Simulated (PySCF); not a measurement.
Members of one series of related molecules.

All values: CAM-B3LYP/def2-SVPD (PySCF) at PBE0-D3(BJ)/def2-SVP geometries, gas phase, one conformer each. Core orbitals are frozen in the response; Δα² is half the sum of the squared differences of the principal polarisabilities.

Question: Rank by HOMO energy, lowest first.
A. Cu(hfac)(C2H4), `FC(F)(F)C1=CC(=[O]->[Cu]2(<-[CH2]=[CH2]->2)[O]1)C(F)(F)F`
B. Cu(hfac)(PH3), `FC(F)(F)C1=CC(=[O]->[Cu](<-[PH3])[O]1)C(F)(F)F`
C. Cu(hfac)(SMe2), `C[S](C)->[Cu]1[O]C(=CC(=[O]->1)C(F)(F)F)C(F)(F)F`
D. Cu(hfac)(CNMe), `C[N+]#[C-]->[Cu]1[O]C(=CC(=[O]->1)C(F)(F)F)C(F)(F)F`

Answer: A (-8.80 eV), B (-8.55 eV), D (-8.32 eV), C (-7.98 eV).

Question: Rank by polarisability anisotropy Δα, highest first.
A. Cu(hfac)(SMe2), `C[S](C)->[Cu]1[O]C(=CC(=[O]->1)C(F)(F)F)C(F)(F)F`
B. Cu(hfac)(C2H2), `FC(F)(F)C1=CC(=[O]->[Cu]2(<-[CH]#[CH]->2)[O]1)C(F)(F)F`
C. Cu(hfac)(PH3), `FC(F)(F)C1=CC(=[O]->[Cu](<-[PH3])[O]1)C(F)(F)F`
D. Cu(hfac)(CNMe), `C[N+]#[C-]->[Cu]1[O]C(=CC(=[O]->1)C(F)(F)F)C(F)(F)F`
E. Cu(hfac)(C2Me2), `C[C]1#[C](C)->[Cu]<-12[O]C(=CC(=[O]->2)C(F)(F)F)C(F)(F)F`

Answer: D (10.96 Å³), E (10.26 Å³), B (8.42 Å³), A (8.19 Å³), C (7.78 Å³).

All values together:

```tsv
SMILES	formula	μ (D)	HOMO (eV)	LUMO (eV)	α (Å³)	Δα (Å³)	electrons	α per electron (Å³)
C[C]1#[C](C)->[Cu]<-12[O]C(=CC(=[O]->2)C(F)(F)F)C(F)(F)F	C9H7CuF6O2	5.35	-8.49	-1.10	20.68	10.26	160	0.129
FC(F)(F)C1=CC(=[O]->[Cu](<-[PH3])[O]1)C(F)(F)F	C5H4CuF6O2P	6.12	-8.55	-1.15	17.82	7.78	148	0.120
FC(F)(F)C1=CC(=[O]->[Cu]2(<-[CH2]=[CH2]->2)[O]1)C(F)(F)F	C7H5CuF6O2	4.16	-8.80	-1.31	17.40	8.00	146	0.119
FC(F)(F)C1=CC(=[O]->[Cu]2(<-[CH]#[CH]->2)[O]1)C(F)(F)F	C7H3CuF6O2	4.10	-8.82	-1.41	16.82	8.42	144	0.117
C[S](C)->[Cu]1[O]C(=CC(=[O]->1)C(F)(F)F)C(F)(F)F	C7H7CuF6O2S	6.72	-7.98	-1.06	20.49	8.19	164	0.125
C[N+]#[C-]->[Cu]1[O]C(=CC(=[O]->1)C(F)(F)F)C(F)(F)F	C7H4CuF6NO2	9.14	-8.32	-0.82	18.86	10.96	152	0.124
```

Conformers: `C[C]1#[C](C)->[Cu]<-12[O]C(=CC(=[O]->2)C(F)(F)F)C(F)(F)F` (singlet state); `FC(F)(F)C1=CC(=[O]->[Cu](<-[PH3])[O]1)C(F)(F)F` (singlet state); `FC(F)(F)C1=CC(=[O]->[Cu]2(<-[CH2]=[CH2]->2)[O]1)C(F)(F)F` (singlet state); `FC(F)(F)C1=CC(=[O]->[Cu]2(<-[CH]#[CH]->2)[O]1)C(F)(F)F` (singlet state); `C[S](C)->[Cu]1[O]C(=CC(=[O]->1)C(F)(F)F)C(F)(F)F` (singlet state); `C[N+]#[C-]->[Cu]1[O]C(=CC(=[O]->1)C(F)(F)F)C(F)(F)F` (singlet state).

Q: How closely does the mean polarisability follow the number of electrons in this set?

A: The correlation coefficient is 0.98; α per electron runs from 0.117 to 0.129 Å³.

Time and hardware: 6 timed runs behind this (TDDFT CAM-B3LYP/def2-SVPD; inputs of 19 to 25 atoms) needed 2.1 to 7.1 min of wall time each (median 3.7 min), on 2 threads of various AMD EPYC and Intel Xeon processors. The hosts were shared with other jobs, which can slow a run.
